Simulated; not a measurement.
Reactions of CH7AlFNSi, SMILES `[CH3][Al]([NH2])[SiH2]F`.

Program: an electronic-structure code. Geometries: PBE0-D4/def2-TZVP. ΔE: electronic, gas phase. CCSD(T)/CBS adds triple-zeta CCSD(T) − MP2 to the extrapolated MP2 energy (def2 sets, frozen cores). This one scheme is used for every species, atoms too. Functionals use def2-TZVPP. B3LYP here is the variant with VWN-RPA as its local correlation; programs differ in this. No spin–orbit coupling; open shells (•) take unrestricted orbitals. Spin–orbit coupling would lower the free atoms: a little for Al, C, F, Si. Bonds to Br are less sure, by a few kJ/mol each and by 10 to 20 or more in all where they break to atoms, as the def2 sets lack core-valence functions. Scalar relativity is left out up to krypton. Each species was taken in one conformer, which may not be the lowest.

```json
{"reaction": "`[CH3][Al]([NH2])[SiH2]F` + H₂ → `[CH3][AlH][SiH2]F` + NH₃", "CCSD(T)/CBS(def2) (eV)": "0.86"}
{"reaction": "`[CH3][Al]([NH2])[SiH2]F` + `BB(N)O` → `[BH2][Al]([CH3])[NH2]` + `NB(O)[SiH2]F`", "CCSD(T)/CBS(def2) (eV)": "0.18"}
{"reaction": "`[CH3][Al]([NH2])[SiH2]F` + H₂S → `[CH3][Al]([NH2])[SH]` + `F[SiH3]`", "CCSD(T)/CBS(def2) (eV)": "-1.28"}
{"reaction": "`[CH3][Al]([NH2])[SiH2]F` + H₂O → `[CH3][Al]([NH2])[OH]` + `F[SiH3]`", "CCSD(T)/CBS(def2) (eV)": "-1.47"}
{"reaction": "`[CH3][Al]([NH2])[SiH2]F` + `BCBN` → `BCB[SiH2]F` + `[CH3][Al]([NH2])[NH2]`", "CCSD(T)/CBS(def2) (eV)": "0.69"}
{"reaction": "`[CH3][Al]([NH2])[SiH2]F` + H–F → `[CH3][Al]([F])[SiH2]F` + NH₃", "CCSD(T)/CBS(def2) (eV)": "-0.96"}
{"reaction": "`[CH3][Al]([NH2])[SiH2]F` → Al• + C• + F• + 7 H• + N• + Si•", "CCSD(T)/CBS(def2) (eV)": "?"}
{"reaction": "`[CH3][Al]([NH2])[SiH2]F` + `C=O` → `[CH3][Al]([NH2])[CH]=O` + `F[SiH3]`", "CCSD(T)/CBS(def2) (eV)": "?"}
{"reaction": "`[CH3][Al]([NH2])[SiH2]F` + `BBr` → `[CH3][Al]([NH2])[Br]` + `B[SiH2]F`", "CCSD(T)/CBS(def2) (eV)": "?"}
```

Fill in the missing values. (Estimate.)

The program gave: `[CH3][Al]([NH2])[SiH2]F` → Al• + C• + F• + 7 H• + N• + Si•: +43.17 eV; `[CH3][Al]([NH2])[SiH2]F` + `C=O` → `[CH3][Al]([NH2])[CH]=O` + `F[SiH3]`: +0.09 eV; `[CH3][Al]([NH2])[SiH2]F` + `BBr` → `[CH3][Al]([NH2])[Br]` + `B[SiH2]F`: -0.69 eV.

Largest T1 diagnostic: 0.018, for Al•.

Wall-clock times of runs on species here (2 to 12 atoms): PBE0-D4/def2-TZVPP single point (22 runs), 0.05 to 4.9 s each on 2 to 4 threads; PBE0-D4/def2-TZVP relaxation (22 runs), 0.15 s to 3.3 min each on 2 to 4 threads; CCSD(T)/def2-TZVPP single point (22 runs), 0.1 s to 3.4 min each on 2 to 4 threads, plus one NVIDIA H100 GPU for one of the runs; PBE0-D4/def2-TZVP vibrational analysis (18 runs), 0.15 s to 3.5 min each on 2 to 4 threads. They ran on various AMD EPYC, Arm Neoverse and Intel Xeon processors (where recorded). Some hosts and some GPUs were shared with other jobs. The program was a development build.
